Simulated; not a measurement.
Compare A (`C#[C][Ga]([NH2])[SiH3]`) with its isomer B (`C#C[SiH](N)[GaH2]`).

Calculated with an electronic-structure code (gas phase, PBE0-D4/def2-TZVP geometries, no zero-point term in ΔE). CCSD(T)/CBS adds triple-zeta CCSD(T) − MP2 to the extrapolated MP2 energy (def2 sets, frozen cores). DFT in def2-TZVPP. B3LYP here is the variant with VWN-RPA as its local correlation; programs differ in this. For Ga outer-core shells are correlated without core-valence functions, which leaves a few kJ/mol of doubt a bond. Scalar relativity is left out up to krypton. Each species was taken in one conformer, which may not be the lowest.

A:

```xyz
11

C    -0.8148    1.1269    2.7829
C    -0.5398    0.5485    1.7574
Ga   -0.0819   -0.2872    0.0907
N    -0.3645   -2.0748    0.0509
Si    0.7961    0.8806   -1.8027
H    -1.0589    1.6312    3.6901
H    -0.1783   -2.6586   -0.7460
H    -0.7305   -2.5965    0.8296
H     2.1046    1.5067   -1.4683
H    -0.1345    1.9613   -2.2288
H     1.0025   -0.0379   -2.9559
```

B:

```xyz
11

C     1.3797   -1.9043    1.2869
C     0.6256   -1.2966    0.5631
Si   -0.5095   -0.2557   -0.4477
N     0.1336    0.2893   -1.9471
Ga   -0.9656    1.6114    1.0048
H     2.0434   -2.4526    1.9158
H    -1.6792   -1.1181   -0.7575
H     0.3169   -0.3733   -2.6850
H     0.8230    1.0241   -1.9486
H    -0.0936    2.9206    0.8973
H    -2.0742    1.5553    2.1179
```

Question: Which isomer does CCSD(T)/CBS put lower? Give the gap. (An estimate is asked.)

Answer: the program gave: A, by 28.6 kJ/mol.

Question: Give E(B) − E(A) in kJ/mol with B3LYP-D4, r2SCAN-D4, CCSD/def2-TZVPP, HF/def2-TZVPP, MP2/def2-TZVPP, CCSD(T)/def2-TZVPP, B2PLYP. (An estimate is asked.)

Answer: Computed: B3LYP-D4 15.7, r2SCAN-D4 18.8, CCSD/def2-TZVPP 28.4, HF/def2-TZVPP 17.3, MP2/def2-TZVPP 29.0, CCSD(T)/def2-TZVPP 30.3, B2PLYP 23.6. None reverses the order clearly.

Question: Does the order hold for the free energy at 298.15 K (harmonic terms from PBE0-D4)? (Estimate.)

Answer: Computed: Yes: G(B) − G(A) = +27.4 kJ/mol, for one conformer each. Modes under 60 cm⁻¹, often nearly free rotors, make the harmonic entropy too high.

Largest T1 diagnostic: 0.014.

Leaving LDA and LC-ωPBE aside and taking each functional with its dispersion term where it has one, the values, not all of them listed here, spread over 20.1 kJ/mol, from B97M-V to B2PLYP. In def2-TZVPP, CCSD(T) changes the Hartree–Fock value by +13.0 kJ/mol (the triples alone add +1.8 kJ/mol) and MP2 changes it by +11.8 kJ/mol.

Wall times of runs on species here (11 atoms): LC-wPBE/def2-TZVPP single point (2 runs), 2.9 to 4.4 s each on 2 to 4 threads; PBE0-D4/def2-TZVPP single point (2 runs), 3.6 to 6 s each on 2 to 4 threads; B3LYP-D4/def2-TZVPP single point (2 runs), 6 to 8 s each on 2 to 4 threads; B97M-V/def2-TZVPP single point (2 runs), 11 to 13 s each on 2 to 4 threads; PBE0-D4/def2-TZVP vibrational analysis (2 runs), 51 s to 3.1 min each on 2 to 4 threads, plus one NVIDIA H100 GPU for one of the runs; CCSD(T)/def2-TZVPP single point (2 runs), 3.7 s to 3.9 min each on 2 to 4 threads, plus one NVIDIA H100 GPU for one of the runs. They ran on AMD EPYC 7R13 or Arm Neoverse V2. The hosts and some GPUs were shared, so the times are rough. The program was a development build.
